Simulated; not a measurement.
Values are calculated unless marked as measured or tabulated.
Task: Coulomb parameter of the 5d shell of the tantalum ion Ta3+ in the model configuration [Xe] 4f14 5d1 6s1, as a second difference U = [E(n + 0.5) + E(n - 0.5) - 2 E(n)] / (0.5)^2 with all orbitals relaxed. "Bare": the charge of the atom changes with n. "Screened": the 6s shell takes up the change at fixed total charge, which measures U(5d,5d) + U(6s,6s) - 2 U(5d,6s). Level of theory: scalar-relativistic Kohn-Sham, r2SCAN, spin-unpolarised, spherical densities, finite nucleus; meta-GGA in the generalised Kohn-Sham scheme; Fermi nuclear charge, rms radius 5.3507 fm (a radial shooting solver on a logarithmic mesh with Libxc functionals). Estimate both.

Result: U(bare) = 11.661 eV, U(screened by 6s) = 0.350 eV, against the Slater integral F0(5d,5d) = 13.759 eV with frozen orbitals.

Cost: 5 timed runs behind this took 0.13 to 0.14 s of wall time each (median 0.13 s), on one thread (processor not recorded).
